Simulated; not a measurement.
Species: C$_{2}$H$_{6}$AlSi, SMILES `C=[CH][Al-][SiH3]` (charge -1, multiplicity 1).

### Question
Give a relaxed geometry from B3LYP-D3(BJ)/def2-TZVPD.

### Answer
This is not unique; one that fits is the end point of this relaxation (other conformers can exist; outside a Z-matrix the atoms follow the SMILES, hydrogens last).
Z-matrix (Å, degrees):
```
C
C 1 1.3416
H 2 1.0904 1 121.43
H 2 1.0915 3 114.67 1 179.19
H 1 1.0971 2 114.63 3 -179.39
Al 1 2.0342 5 120.44 2 178.23
Si 6 2.6131 1 90.11 5 -52.23
H 7 1.5119 6 118.52 1 165.00
H 7 1.5132 8 101.21 6 -122.92
H 7 1.5154 8 101.24 9 -104.58
```
